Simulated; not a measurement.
All-electron atom: the antimony ion Sb+ in [Kr] 4d10 5s2 5p2 (the NIST ground configuration). Calculated with a radial shooting solver on a logarithmic mesh with Libxc functionals: scalar-relativistic Kohn-Sham, PBEsol, spin-polarised, spherical densities, finite nucleus; open shells are filled with parallel spins first (spin-orbit coupling, left out, can overturn this in heavy ions); Fermi nuclear charge, rms radius 4.6802 fm.

Local quantities along the radius. ELF = 1/(1 + alpha^2) is the electron localisation function; alpha = (tau - tau_W)/tau_unif compares the Pauli kinetic energy density with that of the uniform gas (summed over spins). tau is taken from the large components.

```
   r/bohr * ELF (the largest magnitude, 0.999, reaches the edge; | marks zero)
0.0009833 |                                                      *
 0.001343 |                                                      *
 0.001835 |                                                      *
 0.002507 |                                                      *
 0.003398 |                                                      *
 0.004642 |                                                      *
 0.006342 |                                                      *
 0.008664 |                                                      *
  0.01184 |                                                      *
  0.01617 |                                                    *
  0.02209 |                                               *
  0.02994 |                              *
   0.0409 |                 *
  0.05588 |                        *
  0.07634 |                                      *
   0.1043 |                                      *
   0.1425 |                    *
   0.1946 |                      *
   0.2638 |                                       *
   0.3604 |                                    *
   0.4923 |          *
   0.6726 |                                *
   0.9189 |                                        *
    1.255 |                         *
    1.715 |               *
    2.324 |                               *
    3.175 |                                     *
    4.338 |                  *
    5.926 | *
    8.096 *
```

On this mesh the ELF has minima near r = 0.041, 0.17, 0.49, 1.7 bohr, which separate the shells, and maxima near 0.089 (0.76), 0.31 (0.76), 0.78 (0.75), 2.7 (0.71).

The run behind this took 0.22 s of wall time on one thread of Arm Neoverse V2. The host was shared, so the time is rough.
